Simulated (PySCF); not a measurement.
Ligand exchange on a metal centre used in film growth or etching (Ti OCH3-SH). Gas-phase values, no solvent. One relaxed conformer stands for each flexible species; it need not be the lowest.

Computed with TPSSh-D3(BJ)/def2-TZVP // BP86-D3(BJ)/def2-SVP (PySCF). 

```tsv
species	HOMO–LUMO gap (eV)	mean distance from the central atom to its bonded neighbours (Å)	charge on the central atom (Mulliken) (e)
0 of 4 OCH3 replaced by SH	5.37	___	1.57
2 of 4 OCH3 replaced by SH	___	2.044	1.21
3 of 4 OCH3 replaced by SH ([Ti(OCH3)(SH)3])	3.75	2.161	___
4 of 4 OCH3 replaced by SH ([Ti(SH)4])	3.76	2.277	0.69
```

**Question.** Some entries are withheld; supply them.

**Answer.** 
- 0 of 4 OCH3 replaced by SH, mean distance from the central atom to its bonded neighbours (Å): 1.801
- 2 of 4 OCH3 replaced by SH, HOMO–LUMO gap (eV): 3.93
- 3 of 4 OCH3 replaced by SH ([Ti(OCH3)(SH)3]), charge on the central atom (Mulliken) (e): 0.98
